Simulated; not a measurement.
Program: an electronic-structure code.

The input (input.yaml):

```yaml
accuracy: low
crystal:
  lattice:
    - [4.58, 0.0, 0.0]
    - [3.435, 5.949595, 0.0]
    - [0.0, 0.0, 14.58843]
  atoms:
    - { symbol: Be, position: [0.0, 0.0, 0.0685475] }
    - { symbol: Be, position: [0.5, 0.0, 0.0685475] }
    - { symbol: Be, position: [0.0, 0.3333333, 0.0685475] }
    - { symbol: Be, position: [0.5, 0.3333333, 0.0685475] }
    - { symbol: Be, position: [0.0, 0.6666667, 0.0685475] }
    - { symbol: Be, position: [0.5, 0.6666667, 0.0685475] }
    - { symbol: Be, position: [-0.12818512, 0.2086698, 0.19549499] }
    - { symbol: Be, position: [0.38678406, 0.21574924, 0.19710407] }
    - { symbol: Be, position: [-0.22540607, 0.57595205, 0.19897618] }
    - { symbol: Be, position: [0.34259525, 0.54329912, 0.19517838] }
    - { symbol: Be, position: [-0.16617135, 0.88469788, 0.20483837] }
    - { symbol: Be, position: [0.32742234, 0.91259163, 0.18959157] }
    - { symbol: Be, position: [-0.00025031, 0.0054984, 0.31699801] }
    - { symbol: Be, position: [0.49121992, 0.00315268, 0.32579344] }
    - { symbol: Be, position: [0.00303553, 0.33806413, 0.32560546] }
    - { symbol: Be, position: [0.4855874, 0.3622951, 0.31608329] }
    - { symbol: Be, position: [-0.03612455, 0.68924004, 0.32754673] }
    - { symbol: Be, position: [0.46098374, 0.67504735, 0.31738637] }
    - { symbol: C, position: [-0.02538067, 0.52701834, 0.57500327] }
    - { symbol: H, position: [0.2047026, 0.37125431, 0.55633506] }
    - { symbol: H, position: [0.00150106, 0.65669348, 0.53855771] }
    - { symbol: H, position: [-0.20996524, 0.5220493, 0.53484307] }
    - { symbol: H, position: [-0.07213495, 0.5339185, 0.6472369] }
basis:
  ecutwfc: 500.0
kpoints:
  mp_grid: { grid: [3, 2, 1] }
hamiltonian:
  xc: r2scan
  dispersion: d3bj
scf:
  occupations: { method: fermi_dirac, width: 0.1 }
  lower_state_search: "off"
  max_iter: 94
md:
  timestep: 0.5
  n_steps: 25
  ensemble: nvt_nose_hoover
  temperature: 2400.0
  initial_velocities: zero
  seed: 140094
  nose_hoover: { tau: 100.0, chain_length: 1 }
  constraints: [{ sites: [0, 1, 2, 3, 4, 5] }]
  masses: [{ species: Be, mass: 0.0 }]
```

Launched with:

```bash
$ dft run input.yaml --threads 1 --pin off --max-ram 3072MiB --backend cpu --events-out ev --progress --plain --runs-dir out
```

What does the program answer?

The input was rejected before any iteration.

```
Error: invalid value for `md.masses[].mass`: must be finite and > 0; got 0 u
```

Cost: the r2SCAN-D3(BJ) dynamics run behind this (23 atoms in its input) lasted 0.03 s of wall time on one thread of Arm Neoverse V1. The host was shared, and the program was a development build.
